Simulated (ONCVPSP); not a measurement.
# Nb: ONCV pseudisation with PBEsol, fully relativistic reference atom.

ONCVPSP 4.0.1 was run on this input:

```
# ATOM AND REFERENCE CONFIGURATION
# atsym  z   nc   nv     iexc    psfile
  Nb 41.00    6    3  -116133      upf
#
#   n    l    f
    1    0    2.00
    2    0    2.00
    2    1    6.00
    3    0    2.00
    3    1    6.00
    3    2   10.00
    4    0    2.00
    4    1    6.00
    4    2    3.00
#
# PSEUDOPOTENTIAL AND OPTIMIZATION
# lmax
    2
#
#   l,   rc,      ep,       ncon, nbas, qcut
    0    1.40    0.00    3    6    7.80
    1    1.40    0.00    5    9    5.90
    2    1.85    0.00    4    8    4.50
#
# LOCAL POTENTIAL
# lloc, lpopt,  rc(5),   dvloc0
    4    1    1.25    3.00
#
# VANDERBILT-KLEINMAN-BYLANDER PROJECTORs
# l, nproj, debl
    0    1    1.50
    1    2    3.10
    2    2    3.00
#
# MODEL CORE CHARGE
# icmod, fcfact, rcfact
    1    0.55    0.00
#
# LOG DERIVATIVE ANALYSIS
# epsh1, epsh2, depsh
   -4.00    5.00    0.02
#
# OUTPUT GRID
# rlmax, drl
    6.00    0.01
#
# TEST CONFIGURATIONS
# ncnf
    4
# nvcnf
#   n    l    f
    4
    4    0    2.00
    4    1    6.00
    4    2    4.00
    5    0    1.00
#
    3
    4    0    2.00
    4    1    6.00
    4    2    4.00
#
    3
    4    0    2.00
    4    1    6.00
    4    2    2.00
#
    4
    4    0    2.00
    4    1    6.00
    4    2    3.00
    5    0    1.00
#
```

Command:

```bash
oncvpspr.x < Nb.dat > Nb.out
```

Resulting log (shortened: citation, most of the input echo, consistency checks and plot data are left out):

```
ONCVPSP  (Optimized Norm-Conservinng Vanderbilt PSeudopotential)
relativistic version 4.0.1

#   n    l    f        energy (Ha)
    1    0    2.00    -6.9109033D+02
    2    0    2.00    -9.7213350D+01
    2    1    6.00    -8.5767221D+01    -8.9283546D+01
    3    0    2.00    -1.6751705D+01
    3    1    6.00    -1.3196952D+01    -1.3766812D+01
    3    2   10.00    -7.8156096D+00    -7.9217423D+00
    4    0    2.00    -2.7855238D+00
    4    1    6.00    -1.8790692D+00    -1.9577173D+00
    4    2    3.00    -6.9813699D-01    -7.0552220D-01

Reference configufation results
  iterations    21
  all-electron total energy (Ha)   -3.81723538D+03

Begin loop to  construct optimized pseudo wave functions
and semi-local pseudopoentials for all angular momenta

Calculating optimized projector #   1

 for l=   0

    Fraction of norm inside rc  0.758199
    Optimizing pswf for qcut=   7.79 a_B^-1,  ecut=  30.36 Ha
    Residual kinetic energy error=  1.46D-05 Ha

    Energy error per electron        Cutoff
         Ha          eV             Ha
         0.01000     0.27211       18.46
         0.00100     0.02721       23.18
         0.00010     0.00272       27.01
         0.00001     0.00027       37.35

   Wellstate for l =  1  n =  6 kap= -2
     eigenvalue =   1.2209
     asymptotic potential =   1.7209
     half-point radius =  3.0998

Calculating optimized projector #   1

 for l=   1

    Fraction of norm inside rc  0.630491
    Optimizing pswf for qcut=   5.91 a_B^-1,  ecut=  17.47 Ha
    Residual kinetic energy error=  5.84D-03 Ha

    Energy error per electron        Cutoff
         Ha          eV             Ha
         0.01000     0.27211       14.12
         0.00100     0.02721       69.94
         0.00010     0.00272      126.34
         0.00001     0.00027      141.56

Calculating optimized projector #   2

 for l=   1

    Fraction of norm inside rc  0.046352
    Optimizing pswf for qcut=   5.91 a_B^-1,  ecut=  17.47 Ha
    Residual kinetic energy error=  2.15D-03 Ha

    Energy error per electron        Cutoff
         Ha          eV             Ha
         0.01000     0.27211        7.98
         0.00100     0.02721       20.85
         0.00010     0.00272       61.45
         0.00001     0.00027      121.32

   Wellstate for l =  1  n =  6 kap=  1
     eigenvalue =   1.1423

Calculating optimized projector #   1

 for l=   1

    Fraction of norm inside rc  0.655993
    Optimizing pswf for qcut=   5.91 a_B^-1,  ecut=  17.47 Ha
    Residual kinetic energy error=  5.74D-03 Ha

    Energy error per electron        Cutoff
         Ha          eV             Ha
         0.01000     0.27211       13.04
         0.00100     0.02721       71.68
         0.00010     0.00272      127.12
         0.00001     0.00027      142.13

Calculating optimized projector #   2

 for l=   1

    Fraction of norm inside rc  0.046346
    Optimizing pswf for qcut=   5.91 a_B^-1,  ecut=  17.47 Ha
    Residual kinetic energy error=  2.09D-03 Ha

    Energy error per electron        Cutoff
         Ha          eV             Ha
         0.01000     0.27211        8.38
         0.00100     0.02721       20.98
         0.00010     0.00272       57.33
         0.00001     0.00027      116.40

   Wellstate for l =  2  n =  6 kap= -3
     eigenvalue =   2.3019
     asymptotic potential =   2.8019
     half-point radius =  3.0946

Calculating optimized projector #   1

 for l=   2

    Fraction of norm inside rc  0.569054
    Optimizing pswf for qcut=   4.51 a_B^-1,  ecut=  10.16 Ha
    Residual kinetic energy error=  1.58D-02 Ha

    Energy error per electron        Cutoff
         Ha          eV             Ha
         0.01000     0.27211       11.21
         0.00100     0.02721       54.08
         0.00010     0.00272       68.25
         0.00001     0.00027       87.63

Calculating optimized projector #   2

 for l=   2

    Fraction of norm inside rc  0.099413
    Optimizing pswf for qcut=   4.51 a_B^-1,  ecut=  10.16 Ha
    Residual kinetic energy error=  5.01D-02 Ha

    Energy error per electron        Cutoff
         Ha          eV             Ha
         0.01000     0.27211       13.15
         0.00100     0.02721       26.55
         0.00010     0.00272       66.84
         0.00001     0.00027       82.51

   Wellstate for l =  2  n =  6 kap=  2
     eigenvalue =   2.2945

Calculating optimized projector #   1

 for l=   2

    Fraction of norm inside rc  0.576800
    Optimizing pswf for qcut=   4.51 a_B^-1,  ecut=  10.16 Ha
    Residual kinetic energy error=  1.68D-02 Ha

    Energy error per electron        Cutoff
         Ha          eV             Ha
         0.01000     0.27211       11.37
         0.00100     0.02721       55.29
         0.00010     0.00272       68.53
         0.00001     0.00027       88.36

Calculating optimized projector #   2

 for l=   2

    Fraction of norm inside rc  0.100625
    Optimizing pswf for qcut=   4.51 a_B^-1,  ecut=  10.16 Ha
    Residual kinetic energy error=  5.28D-02 Ha

    Energy error per electron        Cutoff
         Ha          eV             Ha
         0.01000     0.27211       13.28
         0.00100     0.02721       26.90
         0.00010     0.00272       67.71
         0.00001     0.00027       82.98

Construct Vanderbilt / Kleinmman-Bylander projectors

B matrix Hermiticity error, ll=  1  kap= -2
   1   2   -2.8688D-04

  Orthonormal projector coefficients  5.5797E+00  2.1436E+00

B matrix Hermiticity error, ll=  1  kap=  1
   1   2   -3.0096D-04

  Orthonormal projector coefficients  5.6602E+00  2.2449E+00

B matrix Hermiticity error, ll=  2  kap= -3
   1   2   -1.9861D-04

  Orthonormal projector coefficients  5.8225E+00 -3.4713E+00

B matrix Hermiticity error, ll=  2  kap=  2
   1   2   -2.0082D-04

  Orthonormal projector coefficients  7.1425E+00 -3.4250E+00

 Orthonormal scalar projector coefficients, l =  1
  5.5879E+00  2.1842E+00  1.0054E-02  1.7877E-03

 Orthonormal spin-orbit projector coefficients, l =  1
 -4.9070E-01  3.3614E-01  9.1509E-02 -5.8133E-02

 Orthonormal scalar projector coefficients, l =  2
  6.3485E+00 -3.4527E+00  1.9730E-03 -9.2478E-05

 Orthonormal spin-orbit projector coefficients, l =  2
 -5.4379E-01 -2.8178E-02  1.9546E-02  5.9349E-03

Model core correction analysis
  based on d2Exc/dn_idn_j

d2excae - all-electron derivatives

   -2.579061D-02   -2.248401D-02   -1.195015D-02
   -2.256096D-02   -2.064878D-02   -1.204450D-02
   -1.231356D-02   -1.243884D-02   -8.811637D-03

d2excps - pseudofunction derivatives with no core correction

   -3.947554D-02   -3.367997D-02   -1.701291D-02
   -3.380624D-02   -3.021369D-02   -1.700560D-02
   -1.760729D-02   -1.765016D-02   -1.275018D-02

rms 2nd derivative error    8.508220E-03

Polynomial model core charge

d2excps - pseudofunction derivatives with core correction

   -3.322600D-02   -2.909767D-02   -1.597461D-02
   -2.922334D-02   -2.686045D-02   -1.634757D-02
   -1.656779D-02   -1.699105D-02   -1.266863D-02

rms 2nd derivative error    5.481363E-03

Pseudoatom total energy  -56.039515

Diagnostic tests using Vanderbilt-Kleinman-Bylander pseudopotentials
  relativistic with J = L +/- 1/2 projectors

   l  kap   rcore       rmatch      e in        delta e    norm test   slope test

   0  -1   1.4029836   1.4455812  -2.7855238   0.0000008   0.9999944   1.0000197

   1  -2   1.4029836   1.4455812  -1.8790692  -0.0000198   1.0001080   1.0001482
   1   1   1.4029836   1.4455812  -1.9577173  -0.0000009   1.0001152   1.0001206
   1  -2   1.4029836   1.4455812   1.2209308   0.0000175   1.0003990   1.0003990
   1   1   1.4029836   1.4455812   1.2088965   0.0000244   1.0004049   1.0004049

   2  -3   1.8584791   1.9149066  -0.6981370  -0.0000045   1.0000396   1.0000643
   2   2   1.8584791   1.9149066  -0.7055222   0.0000054   1.0000428   1.0000190
   2  -3   1.8584791   1.9149066   2.3018630   0.0000579   1.0001165   1.0001165
   2   2   1.8584791   1.9149066   2.2981825   0.0000621   1.0001026   1.0001026

Diagnostic tests using Vanderbilt-Kleinman-Bylander pseudopotentials
  relativistic with scalar and spin-orbit non-local projectors

   l  kap   rcore       rmatch      e in        delta e    norm test   slope test

   0  -1   1.4029836   1.4455812  -2.7855238   0.0000008   0.9999944   1.0000197

   1  -2   1.4029836   1.4455812  -1.8790692  -0.0004910   1.0001461   0.9996341
   1   1   1.4029836   1.4455812  -1.9577173  -0.0004915   1.0001604   0.9996622
   1  -2   1.4029836   1.4455812   1.2209308  -0.0006650   1.0003316   1.0003316
   1   1   1.4029836   1.4455812   1.2088965  -0.0006112   1.0003271   1.0003271

   2  -3   1.8584791   1.9149066  -0.6981370  -0.0003380   1.0001562   0.9987878
   2   2   1.8584791   1.9149066  -0.7055222  -0.0003372   1.0001686   0.9987768
   2  -3   1.8584791   1.9149066   2.3018630  -0.0013946   0.9999715   0.9999715
   2   2   1.8584791   1.9149066   2.2981825  -0.0013796   0.9999540   0.9999540

Ghost test for J = L + 1/2

 Testing for bound ghosts
   n   l    E NL Schr. Eq   E Basis Diag.   E Cutoff

   1   0       -2.785523       -2.785481     39.39

   2   1       -1.879089       -1.878646    200.62

   3   2       -0.698142       -0.696348     99.63

 Testing for highly-localized positive-energy ghosts
       l    <radius>/rc     E Basis Diag.   E Cutoff

Ghost test for J = L - 1/2

 Testing for bound ghosts
   n   l    E NL Schr. Eq   E Basis Diag.   E Cutoff

   1   0       -2.785523       -2.785481     39.39

   2   1       -1.957718       -1.957384    200.62

   3   2       -0.705517       -0.703830     99.63

 Testing for highly-localized positive-energy ghosts
       l    <radius>/rc     E Basis Diag.   E Cutoff

       2        0.951933       17.808937     99.63  WARNING - GHOST(+)

Test configuration 0

   n   l kap    f        eae           eps        diff
   1   0  -1  2.0000 -691.09032958
   2   0  -1  2.0000  -97.21334960
   2   1  -2  4.0000  -85.76722086
   2   1   1  2.0000  -89.28354586
   3   0  -1  2.0000  -16.75170454
   3   1  -2  4.0000  -13.19695191
   3   1   1  2.0000  -13.76681154
   3   2  -3  6.0000   -7.81560960
   3   2   2  4.0000   -7.92174227
   4   0  -1  2.0000   -2.78552385   -2.78552303    8.21E-07
   4   1  -2  4.0000   -1.87906916   -1.87908895   -1.98E-05
   4   1   1  2.0000   -1.95771729   -1.95771822   -9.25E-07
   4   2  -3  1.8000   -0.69813699   -0.69814152   -4.53E-06
   4   2   2  1.2000   -0.70552220   -0.70551685    5.35E-06

    Total energies and differences
      AE_ref= -3.81723538E+03  AE_tst= -3.81723538E+03  dif=  0.00E+00
      PS_ref= -5.60395152E+01  PS_tst= -5.60395152E+01  dif= -7.11E-15
      PSP excitation error=  7.11E-15

Test configuration 1

   n   l kap    f        eae           eps        diff
   1   0  -1  2.0000 -690.44024384
   2   0  -1  2.0000  -96.56270162
   2   1  -2  4.0000  -85.11666125
   2   1   1  2.0000  -88.63300012
   3   0  -1  2.0000  -16.10222804
   3   1  -2  4.0000  -12.54752325
   3   1   1  2.0000  -13.11733103
   3   2  -3  6.0000   -7.16605705
   3   2   2  4.0000   -7.27217198
   4   0  -1  2.0000   -2.14336180   -2.14210399    1.26E-03
   4   1  -2  4.0000   -1.24250534   -1.24128666    1.22E-03
   4   1   1  2.0000   -1.31997001   -1.31872156    1.25E-03
   4   2  -3  2.4000   -0.11008067   -0.10917759    9.03E-04
   4   2   2  1.6000   -0.11577597   -0.11485892    9.17E-04
   5   0  -1  1.0000   -0.14748956   -0.14889652   -1.41E-03

    Total energies and differences
      AE_ref= -3.81723538E+03  AE_tst= -3.81799540E+03  dif= -7.60E-01
      PS_ref= -5.60395152E+01  PS_tst= -5.68015372E+01  dif= -7.62E-01
      PSP excitation error=  2.01E-03

Test configuration 2

   n   l kap    f        eae           eps        diff
   1   0  -1  2.0000 -690.67599914
   2   0  -1  2.0000  -96.79444466
   2   1  -2  4.0000  -85.34865279
   2   1   1  2.0000  -88.86506825
   3   0  -1  2.0000  -16.33490930
   3   1  -2  4.0000  -12.78018732
   3   1   1  2.0000  -13.34998383
   3   2  -3  6.0000   -7.39841518
   3   2   2  4.0000   -7.50452262
   4   0  -1  2.0000   -2.37850428   -2.37925239   -7.48E-04
   4   1  -2  4.0000   -1.47913360   -1.47956971   -4.36E-04
   4   1   1  2.0000   -1.55631622   -1.55681621   -5.00E-04
   4   2  -3  2.4000   -0.33951958   -0.33953777   -1.82E-05
   4   2   2  1.6000   -0.34567931   -0.34570219   -2.29E-05

    Total energies and differences
      AE_ref= -3.81723538E+03  AE_tst= -3.81775089E+03  dif= -5.16E-01
      PS_ref= -5.60395152E+01  PS_tst= -5.65550661E+01  dif= -5.16E-01
      PSP excitation error=  4.57E-05

Test configuration 3

   n   l kap    f        eae           eps        diff
   1   0  -1  2.0000 -691.59112999
   2   0  -1  2.0000  -97.72150488
   2   1  -2  4.0000  -86.27491111
   2   1   1  2.0000  -89.79110647
   3   0  -1  2.0000  -17.25407012
   3   1  -2  4.0000  -13.69920953
   3   1   1  2.0000  -14.26925728
   3   2  -3  6.0000   -8.31870977
   3   2   2  4.0000   -8.42491395
   4   0  -1  2.0000   -3.26489006   -3.26289042    2.00E-03
   4   1  -2  4.0000   -2.34704629   -2.34566937    1.38E-03
   4   1   1  2.0000   -2.42803941   -2.42649877    1.54E-03
   4   2  -3  1.2000   -1.11950741   -1.11863800    8.69E-04
   4   2   2  0.8000   -1.12816440   -1.12724140    9.23E-04

    Total energies and differences
      AE_ref= -3.81723538E+03  AE_tst= -3.81632789E+03  dif=  9.07E-01
      PS_ref= -5.60395152E+01  PS_tst= -5.51323589E+01  dif=  9.07E-01
      PSP excitation error=  3.33E-04

Test configuration 4

   n   l kap    f        eae           eps        diff
   1   0  -1  2.0000 -690.78928654
   2   0  -1  2.0000  -96.91625935
   2   1  -2  4.0000  -85.46989313
   2   1   1  2.0000  -88.98614129
   3   0  -1  2.0000  -16.45445608
   3   1  -2  4.0000  -12.89974792
   3   1   1  2.0000  -13.46958646
   3   2  -3  6.0000   -7.51865179
   3   2   2  4.0000   -7.62478089
   4   0  -1  2.0000   -2.48946916   -2.48671648    2.75E-03
   4   1  -2  4.0000   -1.58357072   -1.58124155    2.33E-03
   4   1   1  2.0000   -1.66208017   -1.65962236    2.46E-03
   4   2  -3  1.8000   -0.41708626   -0.41567462    1.41E-03
   4   2   2  1.2000   -0.42394635   -0.42250604    1.44E-03
   5   0  -1  1.0000   -0.38713031   -0.38941903   -2.29E-03

    Total energies and differences
      AE_ref= -3.81723538E+03  AE_tst= -3.81773674E+03  dif= -5.01E-01
      PS_ref= -5.60395152E+01  PS_tst= -5.65440171E+01  dif= -5.05E-01
      PSP excitation error=  3.14E-03
```

The run took about 8 s on one core of a shared server CPU.
